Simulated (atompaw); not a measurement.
Varying the PAW (atompaw) potential for polonium (Po)

Base potential:

```
Element                 : polonium (Po)
Generator               : atompaw 4.2.0.5
Type                    : PAW
Functional              : PBE
Relativity              : scalar-relativistic
Frozen core             : [Xe] 4f14
Valence charge          : 16
Reference configuration : 5d10 6s2 6p1 (charge +3)
Partial waves           : 6s (bound): rc 1.95 bohr; 6s channel at -2 Ry: rc 2.45 bohr; 6p (bound): rc 2.45 bohr; 6p channel at -1.05 Ry: rc 2.45 bohr; 5d (bound): rc 2.20 bohr; 5d channel at -2.2 Ry: rc 2.45 bohr
Local potential         : vpsmatchnc scheme with l = 3 at 0 Ry, radius 2.15 bohr
Core correction         : smooth core density matched at 2.05 bohr
Augmentation charge     : besselshape compensation charge, radius 1.80 bohr; PAW radius 2.45 bohr; waves and projectors: custom rrkj vanderbiltortho
```

Cutoffs, loose and tight: the cutoffs (Ry, on a coarse ladder) from which the occupation-weighted sum of valence levels, in a spherical-Bessel basis at the reference potential, stays within 10 and 1 mRy of its value at 400 Ry. They see the waves, projectors and local potential, not the compensation charge or the core. A dash means not determined.

A true bound ghost makes a file unfit for plane-wave use even where its test errors are small: the radial tests pick states by their node count and pass the ghost by.

```tsv
change	outcome	cutoff, loose	cutoff, tight	bound ghosts
base	generated	25 Ry	40 Ry	p, s
wave 6s channel at -2 Ry: rc 2.45 bohr becomes 6s channel at -3.07 Ry: rc 2.45 bohr	failed: atompaw: The overlap operator has at least one negative eigenvalue!	–	–	–
wave 6s channel at -2 Ry: rc 2.45 bohr becomes 6s channel at -2.92 Ry: rc 2.45 bohr	failed: atompaw: The overlap operator has at least one negative eigenvalue!	–	–	–
wave 6s channel at -2 Ry: rc 2.45 bohr becomes 6s channel at -2.7 Ry: rc 2.45 bohr	failed: atompaw: The overlap operator has at least one negative eigenvalue!	–	–	–
wave 6s channel at -2 Ry: rc 2.45 bohr becomes 6s channel at -2.17 Ry: rc 2.45 bohr	generated	25 Ry	40 Ry	p, s
wave 6s channel at -2 Ry: rc 2.45 bohr becomes 6s channel at -1.24 Ry: rc 2.45 bohr	generated	25 Ry	40 Ry	s, p
wave 6s channel at -2 Ry: rc 2.45 bohr becomes 6s channel at 0.59 Ry: rc 2.45 bohr	generated	25 Ry	40 Ry	s, p
wave 6s channel at -2 Ry: rc 2.45 bohr becomes 6s channel at 4.43 Ry: rc 2.45 bohr	failed: atompaw: The overlap operator has at least one negative eigenvalue!	–	–	–
```

Cost: 8 timed runs behind this (4 unconverged or failed) lasted 13 to 14 s of wall time each (median 14 s), on one thread (processor not recorded).
